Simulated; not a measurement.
Ge(NCO)H3 (CH₃GeNO). Charge 0, multiplicity 1. Geometry relaxed at r2SCAN-D4/def2-SVP.

```xyz
7

Ge    0.6042   -0.7611   -0.4703
N    -0.4123    0.6448    0.0788
C    -1.0644    1.3598    0.7917
O    -1.7091    2.0920    1.4476
H     1.8256   -0.8540    0.4503
H     1.0124   -0.4556   -1.9112
H    -0.2564   -2.0259   -0.3869
```

(1) Estimate the harmonic wavenumbers at RKS r2SCAN-D4/def2-SVP (unscaled). Is this a minimum?

## Answers

(1) 21i, 42, 471, 600, 606, 644, 656, 873, 877, 880, 1481, 2172, 2178, 2197, 2445 cm⁻¹. Yes, no mode is imaginary beyond noise. Zero-point energy 96.4 kJ/mol. Run time 16 s (4 threads of INTEL XEON PLATINUM 8581C on a shared host).

Hardware: 4 threads of Intel Xeon Platinum 8581C. Shared machine; development build.
